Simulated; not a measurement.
Input:
A basis named .json is the Basis Set Exchange file of that set.

Input:
```yaml
crystal:
  periodic: [false, false, false]
  atoms:
    - {symbol: C, position_ang: [-2.37177153, 0.70374997, 0.37420697]}
    - {symbol: C, position_ang: [-1.05047023, 0.23159266, -0.18144210]}
    - {symbol: C, position_ang: [0.00601255, 0.36556826, 0.87957626]}
    - {symbol: C, position_ang: [1.39775716, -0.08708499, 0.47801146]}
    - {symbol: Cl, position_ang: [2.29475060, 1.13253538, -0.55757043]}
    - {symbol: Cl, position_ang: [-1.29136492, -1.71191428, -0.32845103]}
    - {symbol: H, position_ang: [-2.31384549, 1.79385270, 0.49925457]}
    - {symbol: H, position_ang: [-3.19842696, 0.49933931, -0.31058337]}
    - {symbol: H, position_ang: [-2.65304628, 0.27639594, 1.36604441]}
    - {symbol: H, position_ang: [-0.22651608, -0.19649516, 1.81854892]}
    - {symbol: H, position_ang: [0.04915591, 1.42332610, 1.16860983]}
    - {symbol: H, position_ang: [1.34656324, -0.99258803, -0.11946158]}
    - {symbol: H, position_ang: [2.04939141, -0.23734527, 1.33783667]}
basis:
  gaussian:
    orbitals: cc-pV_T+d_Z.json
hamiltonian:
  xc: pbe
total_charge: -1
magnetization: {spin_polarized: false}
correlation: {method: rpa, electrons: outside_noble_gas}
```

Task: Predict the final energy.

Result: -1076.31825 Eh (RPA@PBE/cc-pV(T+d)Z). The basis has 296 functions.
